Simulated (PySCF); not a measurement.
**Finite-field polarisability of Ti⁺ (titanium, charge +1)**

[Ar] 3d2 4s1, high-spin 4F determinant. Computed with PySCF 2.14 in def2-TZVPPD (6s6p4d2f1g, 67 functions), with no relativity, point nucleus. Frozen: [Ar]. Energy changes in a uniform field (μhartree):

| axis | F (au) | HF | MP2 | CCSD | CCSD(T) |
| --- | --- | --- | --- | --- | --- |
| x | 0.0018 | -104.594 | -99.710 | -99.591 | -99.570 |
| x | 0.0036 | -418.393 | -398.971 | -398.716 | -398.656 |
| y | 0.0018 | -104.594 | -99.710 | -99.591 | -99.570 |
| y | 0.0036 | -418.393 | -398.971 | -398.716 | -398.656 |
| z | 0.0018 | -104.568 | -99.679 | -99.540 | -99.517 |
| z | 0.0036 | -417.981 | -398.490 | -397.919 | -397.829 |

(1) Derive α along x at CCSD(T) from the two fields.

(2) And the mean polarisability at each level?

Answers

(1) With ΔE = −αF²/2 − γF⁴/24, α = −(16 ΔE(F) − ΔE(2F))/(6F²) = 61.44 bohr³.

(2) HF 64.56, MP2 61.54, CCSD 61.46, CCSD(T) 61.44 bohr³.
